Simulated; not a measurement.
All-electron atom: No III in [Rn] 5f13 7s1 (not the ground configuration).

All-electron calculation, scalar-relativistic Kohn-Sham, BLYP, spin-polarised, spherical densities, finite nucleus; open shells are filled with parallel spins first (spin-orbit coupling, left out, can overturn this in heavy ions); Fermi nuclear charge, rms radius 5.9 fm (estimated from 0.836 A^(1/3) + 0.57 fm). Program: a radial shooting solver on a logarithmic mesh with Libxc functionals.

Energy parts (eV):
| part | energy |
|---|---|
| total | -994361.14 |
| kinetic | 1228833.06 |
| electron-nucleus | -2570249.92 |
| Hartree | 362624.46 |
| exchange-correlation | -15568.74 |

Orbitals (lengths in bohr, moments of r in powers of bohr; <r^-3> diverges for s and p1/2; r(90%) holds 90 % of the orbital's charge):
orbital  occ.  eigenvalue (eV)      <r>  <r^-3>  r(90%)
1s up       1        -149971.7  0.01161       -  0.0218
1s down     1        -149971.7  0.01161       -  0.0218
2s up       1        -29237.68  0.04870       -  0.0765
2s down     1        -29237.67  0.04870       -  0.0765
2p up       3        -23281.34  0.04691   74730  0.0770
2p down     3        -23281.33  0.04691   74730  0.0770
3s up       1        -7630.440   0.1261       -   0.186
3s down     1        -7630.276   0.1261       -   0.186
3p up       3        -6014.624   0.1329   18890   0.199
3p down     3        -6014.448   0.1329   18890   0.199
3d up       5        -4830.906   0.1216    1886   0.188
3d down     5        -4830.764   0.1216    1886   0.188
4s up       1        -2068.761   0.2703       -   0.386
4s down     1        -2068.650   0.2703       -   0.386
4p up       3        -1543.347   0.2959    5242   0.426
4p down     3        -1543.253   0.2959    5242   0.426
4d up       5        -1092.266   0.3057   486.3   0.450
4d down     5        -1092.160   0.3056   486.3   0.450
4f up       7        -641.9810   0.2945   112.7   0.451
4f down     7        -641.8192   0.2945   112.7   0.451
5s up       1        -494.9617   0.5454       -   0.768
5s down     1        -494.4874   0.5453       -   0.768
5p up       3        -325.2975   0.6208    1378   0.881
5p down     3        -324.7037   0.6206    1380   0.881
5d up       5        -169.2532   0.7147   108.0    1.04
5d down     5        -168.5812   0.7145   108.2    1.04
5f up       7         -27.5680    1.012   13.83    1.61
5f down     6         -26.9066    1.013   13.81    1.61
6s up       1         -84.8976    1.193       -    1.70
6s down     1         -84.3255    1.194       -    1.70
6p up       3         -45.5994    1.518   208.6    2.20
6p down     3         -45.1097    1.517   208.3    2.20
7s up       1         -18.4434    3.011       -    4.29
7s down     0         -17.7950    3.027       -    4.32

The highest occupied level is 7s up at -18.443 eV. The electron density at the nucleus is 1.637e+07 e/bohr^3 (large components only). Summed over all electrons, <r^2> = 57.70 bohr^2, which gives a Langevin (diamagnetic) susceptibility term of -45.7 x 10^-6 cm^3/mol. The density falls to 0.001 e/bohr^3 at r = 4.04 bohr. Spin moment in Bohr magnetons: 2. The spin density at the nucleus is 541.3 e/bohr^3 (1s 1.6, 2s -0.5, 3s -6.4, 4s 6.1, 5s -19.7, 6s 14.1, 7s 546.1).

The run behind this took 0.46 s on one thread (processor not recorded).
